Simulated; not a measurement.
Program: an electronic-structure code.

input.yaml

```yaml
crystal:
  lattice:
    - [-2.29, -3.966396, 0.0]
    - [3.435, -1.983198, 0.0]
    - [0.0, 0.0, 7.17686]
  atoms:
    - { symbol: Be, position: [0.64161309, 0.6114059, 0.02619095] }
    - { symbol: Be, position: [0.51686181, 0.33076384, 0.25306117] }
    - { symbol: Be, position: [0.80753687, 0.48132898, 0.51427811] }
    - { symbol: Be, position: [0.5358208, 0.37308271, 0.74084453] }
    - { symbol: Be, position: [0.59593534, 0.10285342, 0.00554929] }
    - { symbol: Be, position: [0.29279764, 0.81542574, 0.21779222] }
    - { symbol: Be, position: [0.50106111, -0.01251136, 0.50339178] }
    - { symbol: Be, position: [0.19701993, 0.70023762, 0.71536354] }
    - { symbol: Be, position: [0.25771714, 0.43057636, -0.0197487] }
    - { symbol: Be, position: [-0.01362881, 0.32230965, 0.20723233] }
    - { symbol: Be, position: [0.27700574, 0.47221882, 0.46839844] }
    - { symbol: Be, position: [-0.10334134, 0.40215089, 0.86064104] }
    - { symbol: Be, position: [0.03616663, -0.07717829, -0.0261081] }
    - { symbol: Be, position: [0.76223119, 0.83821977, 0.25720052] }
    - { symbol: Be, position: [0.03185517, -0.03488826, 0.46412653] }
    - { symbol: Be, position: [0.75741693, 0.88082614, 0.74724757] }
    - { symbol: Be, position: [0.15205027, 0.19169766, 0.69554155] }
basis:
  ecutwfc: 500.0
kpoints:
  mp_grid: { grid: [5, 5, 3] }
hamiltonian:
  xc: r2scan
scf:
  occupations: { method: gaussian, width: 0.15 }
  lower_state_search: "off"
  max_iter: 68
neb:
  images: 3
  f_tol: 0.4
  max_iterations: 8
  order_check: false
  final_atoms:
    - { symbol: Be, position: [0.69182501, 0.48290825, -0.013991] }
    - { symbol: Be, position: [0.51431575, 0.32393861, 0.29383424] }
    - { symbol: Be, position: [0.8580477, 0.61313285, 0.47469642] }
    - { symbol: Be, position: [0.6028846, 0.4033593, 0.63989846] }
    - { symbol: Be, position: [0.46779852, -0.03258485, 0.03672553] }
    - { symbol: Be, position: [0.20730135, 0.81730978, 0.28269064] }
    - { symbol: Be, position: [0.4633996, -0.07569491, 0.52667392] }
    - { symbol: Be, position: [0.30302422, 0.70170984, 0.78540504] }
    - { symbol: Be, position: [0.22272452, 0.47384543, 0.03233685] }
    - { symbol: Be, position: [-0.01638858, 0.33265136, 0.24766957] }
    - { symbol: Be, position: [0.24192097, 0.43181464, 0.52033958] }
    - { symbol: Be, position: [-0.03610685, 0.37445514, 0.7594207] }
    - { symbol: Be, position: [-0.00114431, -0.01036021, -0.00290449] }
    - { symbol: Be, position: [0.73820088, 0.8392019, 0.24302493] }
    - { symbol: Be, position: [-0.09749509, 0.10509512, 0.49430455] }
    - { symbol: Be, position: [0.74268713, 0.88212064, 0.75298534] }
    - { symbol: Be, position: [0.34798301, 0.19367568, 0.80516379] }
  optimiser: quickmin
```

Launched with:

```bash
$ dft run input.yaml --threads 2 --pin off --max-ram 5120MiB --backend cpu --events-out ev --progress --plain --runs-dir out
```

**Question.** Does this input run?

**Answer.** The input was rejected before any iteration.

```
Error: YAML parse error: error: line 57 column 14: unknown variant `quickmin`, expected one of quadratic_models, fire, lbfgs
  --> <input>:57:14
   |
55 |     - { symbol: Be, position: [0.74268713, 0.88212064, 0.75298534] }
56 |     - { symbol: Be, position: [0.34798301, 0.19367568, 0.80516379] }
57 |   optimiser: quickmin
   |              ^ unknown variant `quickmin`, expected one of quadratic_models, fire, lbfgs
58 | checkpoint: { write: ck, compress: false, write_wavefunctions: false, write_ev…
```

Run time: the r2SCAN path search behind this (17 atoms in its input) lasted 0.03 s of wall time on 2 threads of Intel Xeon Platinum 8259CL (Skylake/Cascade Lake). The host was shared, so the time is rough. The program was a development build.
